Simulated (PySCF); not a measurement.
Isomers of C4H11NSi3, mass 157.020 u with the commonest isotopes. Theory: PBE0/pcSseg-1 in PySCF (dipole) on a GFN2-xTB geometry, gas phase. One conformer each, none proved a minimum here; rigid rotors.

Question: Order these by out-of-plane moment Σ m c² = (Ia + Ib − Ic)/2, largest first.
A. `[CH3:1][CH2:2][Si@@H:3]1[CH2:4][SiH2:5][Si@@H:6]1[C:7]#[N:8]` with C1–C2–Si3–C4 167°
B. `[CH3:1][SiH2:2][Si@@H:3]1[CH2:4][SiH2:5][C@@H:6]1[C:7]#[N:8]` with C1–Si2–Si3–C4 57°, Si2–Si3–C4–Si5 -110°, Si3–C4–Si5–C6 -7°, C4–Si5–C6–C7 126°, Si2–Si3–C6–Si5 110°
C. `[CH:1]#[C:2][CH2:3][C@@H:4]1[SiH2:5][SiH2:6][Si@H:7]1[NH2:8]` with C2–C3–C4–Si5 -179°, Si6–Si7–N8–H 175° and 38°
D. `[N:1]#[C:2][C@@H:3]1[SiH2:4][CH2:5][Si@@H:6]1[CH2:7][SiH3:8]` with C5–Si6–C7–Si8 -35°, C2–C3–Si4–C5 -129°, C3–Si4–C5–Si6 9°, Si4–C5–Si6–C7 106°, C2–C3–Si6–C5 129°

Answer: D (125.45 u·Å²), B (96.03 u·Å²), A (61.38 u·Å²), C (36.72 u·Å²).

Question: Order these by rotational constant A, largest first.
A. `[CH3:1][SiH2:2][Si@@H:3]1[CH2:4][SiH2:5][C@@H:6]1[C:7]#[N:8]` with C1–Si2–Si3–C4 57°, Si2–Si3–C4–Si5 -110°, Si3–C4–Si5–C6 -7°, C4–Si5–C6–C7 126°, Si2–Si3–C6–Si5 110°
B. `[N:1]#[C:2][C@@H:3]1[SiH2:4][CH2:5][Si@@H:6]1[CH2:7][SiH3:8]` with C5–Si6–C7–Si8 -35°, C2–C3–Si4–C5 -129°, C3–Si4–C5–Si6 9°, Si4–C5–Si6–C7 106°, C2–C3–Si6–C5 129°
C. `[CH:1]#[C:2][CH2:3][C@@H:4]1[SiH2:5][SiH2:6][Si@H:7]1[NH2:8]` with C2–C3–C4–Si5 -179°, Si6–Si7–N8–H 175° and 38°
D. `[CH3:1][CH2:2][Si@@H:3]1[CH2:4][SiH2:5][Si@@H:6]1[C:7]#[N:8]` with C1–C2–Si3–C4 167°
E. `[CH:1]#[C:2][C:3]1([SiH3:4])[SiH2:5][N:6]([CH3:7])[SiH2:8]1` with C2–C3–Si5–N6 122°, C3–Si5–N6–C7 179°, Si5–N6–Si8–C3 7°, C2–C3–Si8–N6 -122°

Answer: E (1737 MHz), C (1665 MHz), A (1457 MHz), B (1356 MHz), D (1256 MHz).

Question: Order these by radius of gyration √(Σ m r²/M), largest first.
A. `[N:1]#[C:2][C@@H:3]1[SiH2:4][CH2:5][Si@@H:6]1[CH2:7][SiH3:8]` with C5–Si6–C7–Si8 -35°, C2–C3–Si4–C5 -129°, C3–Si4–C5–Si6 9°, Si4–C5–Si6–C7 106°, C2–C3–Si6–C5 129°
B. `[CH:1]#[C:2][CH2:3][C@@H:4]1[SiH2:5][SiH2:6][Si@H:7]1[NH2:8]` with C2–C3–C4–Si5 -179°, Si6–Si7–N8–H 175° and 38°
C. `[CH3:1][CH2:2][Si@@H:3]1[CH2:4][SiH2:5][Si@@H:6]1[C:7]#[N:8]` with C1–C2–Si3–C4 167°
D. `[CH3:1][SiH2:2][Si@@H:3]1[CH2:4][SiH2:5][C@@H:6]1[C:7]#[N:8]` with C1–Si2–Si3–C4 57°, Si2–Si3–C4–Si5 -110°, Si3–C4–Si5–C6 -7°, C4–Si5–C6–C7 126°, Si2–Si3–C6–Si5 110°

Answer: B (2.317 Å), C (2.290 Å), D (2.212 Å), A (2.174 Å).

```csv
SMILES,point group,Ia (u·Å²),Ib (u·Å²),Ic (u·Å²),κ,μa (D),μb (D),μc (D)
CC[Si@@H]1C[SiH2][Si@@H]1C#N,C1,402.49,482.45,762.17,0.30,1.13,3.80,0.94
N#C[C@@H]1[SiH2]C[Si@@H]1C[SiH3],C1,372.75,494.54,616.38,-0.25,1.04,4.27,0.93
C#CC1([SiH3])[SiH2]N(C)[SiH2]1,Cs,290.93,570.89,610.48,-0.87,1.58,0.20,0.00
C[SiH2][Si@@H]1C[SiH2][C@@H]1C#N,C1,346.92,517.40,672.27,-0.36,1.22,3.98,0.13
C#CC[C@@H]1[SiH2][SiH2][Si@H]1N,C1,303.58,576.19,806.33,-0.52,0.29,0.34,1.14
```

Timing: 5 timed runs behind this (PBE0/pcSseg-1 NMR shielding; inputs of 19 atoms) took 41 s to 2.9 min of wall time each (median 2.7 min), on one thread of various Arm Neoverse and Intel Xeon processors. The hosts were shared with other jobs.
